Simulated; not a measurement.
Redistribution: C2H7NSi + SiH2(CH3)(OH) → C2H6OSi + SiH2(CH3)(NH2)

Species: C2H7NSi `C=C[SiH2]N`, singlet; SiH2(CH3)(OH), singlet; C2H6OSi `C=C[SiH2]O`, singlet; SiH2(CH3)(NH2), singlet. The partners trade NH2 for OH; both sit on Si, so the bond types are kept.

Shapes, held fixed at every level: PBE0-D4/def2-TZVP. Flexible molecules stand in one conformer, not always the lowest. Programs: an electronic-structure code. The zero-point and thermal change to 298 K, harmonic and unscaled (PBE0-D4/def2-TZVP), is +0.1 kJ/mol.

| level | kind | ΔH(298 K) (kJ/mol) | less CCSD(T)/CBS estimate | core time (sum over the molecules) |
| --- | --- | --- | --- | --- |
| HF/def2-SVP | Hartree–Fock | +1.7 | -0.6 | – |
| PBE-D4/def2-TZVPP | GGA | +2.5 | +0.2 | 37 s |
| B3LYP-D4/def2-TZVPP | global hybrid | +2.5 | +0.2 | 57 s |
| r2SCAN0-D4/def2-TZVPP | global hybrid | +2.5 | +0.2 | 59 s |
| wB97X-V/def2-TZVPP | range-separated hybrid | +2.4 | +0.1 | 99 s |
| MP2/def2-TZVPP | perturbation theory | +2.5 | +0.2 | – |
| CCSD(T)/def2-TZVPP | coupled cluster or CI | +2.1 | -0.2 | 16 min |
| CCSD(T)/CBS estimate | coupled cluster or CI | +2.3 | 0.0 | 20 min |

The highest level, CCSD(T)/CBS estimate, gives ΔH(298 K) = +2.3 kJ/mol; the levels span +1.7 to +2.5. That is about zero within the method's error. The column of differences is taken from that level and isn't an error. No measured value is set beside it here. The CBS estimate extrapolates MP2 from def2-TZVPP and def2-QZVPP and adds CCSD(T) − MP2 in the triple-zeta set, cores frozen. Core time is wall time times threads, on shared x86 and Arm servers, and rough.

Timing: 28 of the runs behind this (inputs of 9 to 11 atoms) took 2 s to 5.3 min of wall time each (median 8.3 s), on 2 threads (processor not recorded). For example: PBE-D4/def2-TZVPP single point (4 runs), 2.6 to 6 s each; r2SCAN0-D4/def2-TZVPP single point (4 runs), 4.1 to 12 s each; wB97X-V/def2-TZVPP single point (4 runs), 7.5 to 18 s each; PBE0-D4/def2-TZVP vibrational analysis (4 runs), 96 s to 5.3 min each. This isn't a like-for-like benchmark. The program was a development build.
